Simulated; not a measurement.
System: GaH$_{3}$, charge 0, singlet. GaH3 (SMILES [GaH3]).
B3LYP-D3(BJ)/def2-TZVP minimum from the program:
```xyz
4

Ga     0.0000     0.0000     0.0000
H      0.6658    -0.4314     1.3546
H     -0.3043     1.5149    -0.2776
H     -0.3615    -1.0834    -1.0770
```

Wanted: atomisation energy (electronic, to ground-state atoms), in kJ/mol. Open shells are spin-unrestricted; no spin-orbit coupling. Cores are frozen in correlated methods (noble-gas shells, and filled d and f shells in the p block). No relativity. CBS(X,Y): correlation extrapolated as X^-3, Hartree-Fock from the larger set (Q,5: extrapolated as (X+1)exp(-9√X)). A bracket is a step between two methods taken in the basis named. Double hybrids freeze cores in their MP2 part. Full CI freezes restricted core orbitals, also for open shells; the composite that ends in it estimates full CI at the basis-set limit. Where a partner has so few electrons that a lower coupled-cluster level is exact, that level stands in.

CCSD(T)/CBS(cc-pVQZ,cc-pV5Z) + [CCSDT(Q) - CCSD(T)]/cc-pV5Z + [FCI - CCSDT(Q)]/cc-pVDZ gives 825.0 kJ/mol.

Q: What does PBE/def2-TZVPD give here, and how do the other levels compare?

A: PBE gives 793.5 kJ/mol, 31.5 kJ/mol below it. Differences of the others: r2SCAN/def2-TZVPD 3.0; B3LYP/def2-TZVPD -10.2; PBE0/def2-TZVPD -23.0; wB97M-V/def2-TZVPD -0.3; B2PLYP/def2-TZVPD -20.4; CCSD(T)/CBS(cc-pVQZ,cc-pV5Z) -0.4 kJ/mol. Nearer than PBE: r2SCAN/def2-TZVPD, B3LYP/def2-TZVPD, PBE0/def2-TZVPD, wB97M-V/def2-TZVPD, B2PLYP/def2-TZVPD, CCSD(T)/CBS(cc-pVQZ,cc-pV5Z).
